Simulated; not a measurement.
Problem. These are the eigenvalues of the occupied orbitals of an atom or ion with whole-number occupations (Ry). Method: non-relativistic Kohn-Sham, PBE, spin-polarised, spherical densities, point nucleus; computed with a radial shooting solver on a logarithmic mesh with Libxc functionals.

1s: -6729.690
2s: -1154.762
2p: -1115.276
3s: -285.3897
3p: -266.2873
3d: -230.6158
4s: -69.15060
4p: -60.50122
4d: -44.43308
4f: -22.34212
5s: -14.29459
5p: -11.10279
5d: -5.63841
6s: -2.09324
6p: -1.26352
7s: -0.21992

Which element is it, and in what charge state? The configuration may be excited. Open shells, if any, are filled with parallel spins first.

Solution. Z = 88, radium, charge 0: Ra in [Rn] 7s2. The list shows which subshells hold electrons but not how many an open one holds; the 1s level, -3364.8 hartree, gives Z - s = 82.0 by -(Z - s)^2/2, which with screening narrows Z to a few neighbours, and the depths of the outer levels then fix element, charge and occupations together.

Run time: the run behind this took 2.5 s on one thread (processor not recorded).
